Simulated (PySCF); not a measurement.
Compound: C5H4NO2S (doublet state).
Cartesian coordinates in Å at the GFN2-xTB level; atoms count from 1:
```xyz
13
C5H4NO2S angstrom
C     -1.9705   -0.0329    0.6208
S     -1.0560   -0.2026   -0.9377
O     -1.7550   -1.1191   -1.7896
O     -0.7341    1.1022   -1.4345
C      0.4647   -1.0162   -0.4177
C      1.4367   -0.2930    0.1202
C      2.2732    0.4718    0.6225
C      3.2174    1.2449    1.1789
N      4.0314    1.9072    1.6659
H     -1.3923    0.5939    1.2873
H     -2.9195    0.4345    0.3864
H     -2.1248   -1.0211    1.0341
H      0.5243   -2.0691   -0.6172
```

The hyperfine couplings belong to this conformer and change with its torsions.

Identity: `CS(=O)(=O)[CH]C#CC#N` [radical].

Theory: UKS B3LYP, pcH-1 on C H N O S, non-relativistic, mean-field spin-orbit, GIAO (PySCF). Isolated species at its GFN2-xTB geometry (one conformer only). Couplings are sensitive to structure, and on GFN2-xTB geometries they can be far from those on DFT ones. Stability of the SCF solution: not tested. ⟨S²⟩ is 0.780 where a pure state has 0.75.

Principal values of hyperfine tensors in MHz (contact, dipolar and spin–orbit terms together), for some of the nuclei:

```json
{"atom": "C6", "isotope": "13C", "A1": "-85.08", "A2": "-65.82", "A3": "-38.93"}
{"atom": "C5", "isotope": "13C", "A1": "11.17", "A2": "13.39", "A3": "162.77"}
{"atom": "C7", "isotope": "13C", "A1": "2.33", "A2": "16.10", "A3": "128.22"}
{"atom": "H13", "isotope": "1H", "A1": "-71.05", "A2": "-48.95", "A3": "-23.47"}
{"atom": "H11", "isotope": "1H", "A1": "14.04", "A2": "14.42", "A3": "17.01"}
{"atom": "S2", "isotope": "33S", "A1": "-11.87", "A2": "-8.85", "A3": "-8.37"}
{"atom": "N9", "isotope": "14N", "A1": "-7.03", "A2": "-1.60", "A3": "27.88"}
{"atom": "C1", "isotope": "13C", "A1": "1.95", "A2": "2.38", "A3": "5.72"}
```

Task: Give the isotropic coupling of each nucleus in MHz and in mT (g = 2.0029), and the anisotropic part.

Result: a_iso is a third of the trace, T = A − a_iso, and a(mT) = a(MHz)/(g × 13.996). The tensors hold a spin–orbit part: the run splits a_iso into a_FC + a_SO, and T includes its anisotropic share.

| atom | a_iso (MHz) | a_FC | a_SO | a_iso (mT) | T1 | T2 | T3 |
| --- | --- | --- | --- | --- | --- | --- | --- |
| C6 | -63.28 | -63.32 | 0.04 | -2.257 | -21.81 | -2.54 | 24.35 |
| C5 | 62.44 | 62.50 | -0.06 | 2.227 | -51.27 | -49.05 | 100.32 |
| C7 | 48.88 | 48.94 | -0.05 | 1.744 | -46.55 | -32.78 | 79.33 |
| H13 | -47.82 | -47.83 | 0.01 | -1.706 | -23.22 | -1.13 | 24.35 |
| H11 | 15.15 | 15.15 | 0.00 | 0.541 | -1.12 | -0.74 | 1.85 |
| S2 | -9.69 | -9.72 | 0.03 | -0.346 | -2.17 | 0.85 | 1.32 |
| N9 | 6.41 | 6.42 | 0.00 | 0.229 | -13.45 | -8.02 | 21.46 |
| C1 | 3.35 | 3.36 | -0.01 | 0.120 | -1.40 | -0.97 | 2.37 |

Task: What spin density at the nucleus of H11 lies behind its contact coupling (g_N = 5.58569)?

Result: a_FC = 800.24 MHz bohr³ × g_N × ρ(0)/(2S). With a_FC = 15.15 MHz and 2S = 1, ρ(0) = 0.00339 bohr⁻³. In magnitude that is 1.1 % of the 1/π = 0.318 of a free hydrogen atom.

Task: C8 (13C, g_N = 1.40482) isn't in the table. Its spin density at the nucleus is -0.04019 bohr⁻³. What is its contact coupling?

Result: By the same relation, a_FC = -45.2 MHz. Its full tensor has the principal values -60.25, -46.50, -28.74 MHz.

Task: Name the largest traceless tensor T of the table and describe it.

Result: C5: -51.3, -49.1, 100.3 MHz, nearly axial, close to the ratio −1:−1:+2, the form that spin in one p orbital centred on that nucleus gives.

Task: What first-order splitting does C5 cause when the field lies along A1, A2 or A3 of its tensor (g taken as isotropic, no quadrupole term)?

Result: 2 lines (I = 1/2), spaced by |A_i|/(g × 13.996): 0.40, 0.48, 5.81 mT along the axes of A1, A2 and A3.

Cost: the PySCF run behind this (13 atoms in its input) took 87 s (wall time) on one thread of Arm Neoverse V2, with a peak memory of 0.96 GiB. The host was shared, so the time is rough.
